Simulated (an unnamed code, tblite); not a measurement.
Removing and adding an electron: Cu(NH3)(vinyl) (C₂H₆CuN). The state is a singlet with charge 0. Geometry: PBE-D4/def2-SVP. The unnamed code, gas phase; energy differences of separate SCF runs; the oxidised species was run as a doublet alone; the reduced species was run as a doublet alone.

```xyz
10

Cu   -0.326    0.053   -0.385
N    -0.418    0.633   -2.270
H    -1.362    0.512   -2.668
H     0.227    0.101   -2.874
H    -0.175    1.629   -2.384
C    -0.251   -0.502    1.400
C     0.842   -0.516    2.197
H    -1.186   -0.863    1.883
H     1.839   -0.186    1.850
H     0.809   -0.862    3.251
```

The xTB rows come from tblite.

(1) Estimate orbital energies and vertical ionisation energies and electron affinities at: GFN1-xTB; GFN2-xTB; PBE-D4/def2-TZVP; PBE-D4/def2-TZVPD; r2SCAN-D4/def2-TZVP; r2SCAN-D4/def2-TZVPD; PBE0-D4/def2-TZVP; PBE0-D4/def2-TZVPD.

Results:

(1) 
```csv
level,−HOMO (eV),vertical IE (eV),−LUMO (eV),vertical EA (eV),HOMO–LUMO gap (eV),IE − EA (eV),remarks
GFN1-xTB,9.99,12.87,6.03,3.04,3.96,9.83,–
GFN2-xTB,8.25,11.47,4.19,0.88,4.06,10.60,–
PBE-D4/def2-TZVP,4.54,7.67,1.31,–,3.23,–,–
PBE-D4/def2-TZVPD,4.59,–,1.58,-0.14,3.00,–,HOMO above zero (-1 doublet)
r2SCAN-D4/def2-TZVP,4.58,7.56,0.72,–,3.87,–,–
r2SCAN-D4/def2-TZVPD,4.62,–,0.98,-0.21,3.64,–,HOMO above zero (-1 doublet)
PBE0-D4/def2-TZVP,5.59,7.61,0.54,–,5.05,–,–
PBE0-D4/def2-TZVPD,5.63,–,0.89,-0.23,4.73,–,HOMO above zero (-1 doublet)
```

   A HOMO above zero means that the electron is unbound at that level or that self-interaction error raises the level; the energy of removing that electron tells which. Raw xTB energy differences between charge states are shifted by several eV; the methods need an empirical correction for them. A negative affinity means that the extra electron isn't bound; its size then hangs on the basis.

Cost: timed runs behind this (inputs of 10 atoms) on Arm Neoverse V1, for example: PBE-D4/def2-TZVP single point in the unnamed code (2 runs), 2.1 to 11 s each on 4 threads; PBE0-D4/def2-TZVP single point in the unnamed code (2 runs), 2.3 to 13 s each on 4 threads; r2SCAN-D4/def2-TZVP single point in the unnamed code (2 runs), 3.5 to 18 s each on 4 threads. Each time covers all that its run computed. The hosts were shared, so the times are rough. The unnamed code was a development build.
